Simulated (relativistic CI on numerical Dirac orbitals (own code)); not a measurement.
# Cm XXXI: computed level list

These numbers are calculated, not measured: Dirac-Coulomb-Breit CI, KLI orbitals optimised for each configuration, a model potential for QED, unscaled Slater integrals (own radial code, finite nucleus).

Configurations in the expansion (outside the closed core [Kr] 4d10): 4f14.5s2.5p4, 4f14.5s.5p5, 4f14.5s2.5p3.5d, 4f14.5p6, 4f14.5s.5p4.5d, 4f14.5s2.5p3.5f, 4f14.5s2.5p3.5g, 4f14.5s.5p4.5f, 4f13.5s2.5p5, 4f14.5p5.5d, 4f14.5s2.5p3.6s. Double excitations out of closed p, d and f shells are left out; levels of such configurations are missing from the list, as are those of other unlisted configurations, and high levels can miss mixing partners.

The lowest level is 4f14.5s2.5p4 3P_2, with 69 % of that term; Hund's rules for 4f14.5s2.5p4 give 3P with J = 2, in agreement.

| No. | Configuration | Term | J | E (cm⁻¹) | % | Next component (%) | Lifetime (s) |
| --- | --- | --- | --- | --- | --- | --- | --- |
| 1 | 4f14.5s2.5p4 | 3P | 2 | 0 | 69 | 31 1D |  |
| 2 | 4f14.5s2.5p4 | 1S | 0 | 55348 | 63 | 36 3P | 1.11e-01 |
| 3 | 4f14.5s2.5p4 | 3P | 1 | 719202 | 99 |  | 1.28e-07 |
| 4 | 4f14.5s2.5p4 | 1D | 2 | 743839 | 68 | 31 3P | 2.19e-07 |
| 5 | 4f14.5s2.5p3.5d | 3D° | 2 | 928207 | 31 | 31 3F° | 6.88e-11 |
| 6 | 4f14.5s2.5p3.5d | 3P° | 0 | 944697 | 61 | 28 5D° | 2.43e-07 |
| 7 | 4f14.5s2.5p3.5d | 3D° | 1 | 947468 | 31 | 28 3P° | 2.67e-11 |
| 8 | 4f14.5s2.5p3.5d | 3F° | 3 | 948957 | 28 | 20 3G° | 1.90e-09 |
| 9 | 4f14.5s2.5p3.5d | 3F° | 4 | 1063981 | 50 | 27 5D° | 4.47e-05 |
| 10 | 4f14.5s2.5p3.5d | 3D° | 2 | 1083736 | 32 | 30 3P° | 6.43e-12 |
| 11 | 4f14.5s2.5p3.5d | 3D° | 3 | 1151713 | 39 | 20 1F° | 1.56e-12 |
| 12 | 4f14.5s2.5p3.5d | 3D° | 1 | 1170856 | 36 | 30 3P° | 2.50e-12 |
| 13 | 4f14.5s.5p5 | 3P° | 2 | 1355742 | 88 | 5 4f14.5s2.5p3.5d 3D° | 2.10e-12 |
| 14 | 4f14.5s.5p5 | 1P° | 1 | 1422646 | 50 | 36 3P° | 1.28e-12 |
| 15 | 4f14.5s2.5p4 | 3P | 0 | 1485126 | 63 | 36 1S | 3.03e-08 |
| 16 | 4f14.5s2.5p3.5d | 3F° | 2 | 1625467 | 44 | 30 5D° | 7.44e-11 |
| 17 | 4f14.5s2.5p3.5d | 3D° | 1 | 1626308 | 47 | 41 5D° | 1.12e-11 |
| 18 | 4f14.5s2.5p3.5d | 5D° | 0 | 1629812 | 52 | 28 1S° | 3.72e-11 |
| 19 | 4f14.5s2.5p3.5d | 3F° | 3 | 1646067 | 33 | 31 3G° | 3.25e-11 |
| 20 | 4f14.5s2.5p3.5d | 3G° | 4 | 1669263 | 51 | 35 1G° | 5.18e-07 |
| 21 | 4f14.5s2.5p3.5d | 3F° | 2 | 1698565 | 65 | 24 1D° | 8.56e-12 |
| 22 | 4f14.5s2.5p3.5d | 3D° | 3 | 1746047 | 56 | 26 5D° | 6.88e-13 |
| 23 | 4f14.5s2.5p3.5d | 5D° | 4 | 1755188 | 53 | 20 3G° | 1.67e-07 |
| 24 | 4f14.5s2.5p3.5d | 3P° | 2 | 1755547 | 37 | 25 3D° | 4.12e-13 |
| 25 | 4f14.5s2.5p3.5d | 3S° | 1 | 1759877 | 38 | 24 3P° | 3.95e-13 |
| 26 | 4f14.5s2.5p3.5d | 3D° | 3 | 1760362 | 46 | 34 3F° | 1.21e-12 |
| 27 | 4f14.5s2.5p3.5d | 3F° | 4 | 1788734 | 71 | 27 1G° | 5.03e-07 |
| 28 | 4f14.5s2.5p3.5d | 3D° | 1 | 1795190 | 37 | 34 3P° | 1.02e-12 |
| 29 | 4f14.5s2.5p3.5d | 3G° | 5 | 1795289 | 100 |  | 5.22e-07 |
| 30 | 4f14.5s2.5p3.5d | 1S° | 0 | 1802767 | 48 | 45 3P° | 1.14e-11 |

Energies count from the lowest computed level; ° marks odd parity; lifetimes are radiative, by E1, M1, E2, M2, E3 decay to levels of this space only.

The mean weight of the leading LS term, summed over parents, in these 30 levels is 53 %, and that of the leading jj configuration (from the same eigenvectors) 93 %, so jj coupling describes them better and the LS labels are nominal.

At this charge energies of transitions that change n are usually good to better than 1 %, and those within a shell (Δn = 0) to a few per cent.

LS names give the leading component of a level, which can be under half, so a name can repeat, a term be missing and a line seem to break the LS rules.

Run time: the calculation behind this needed 0.83 s of wall time on one thread of Arm Neoverse V2. The host was shared with other jobs.
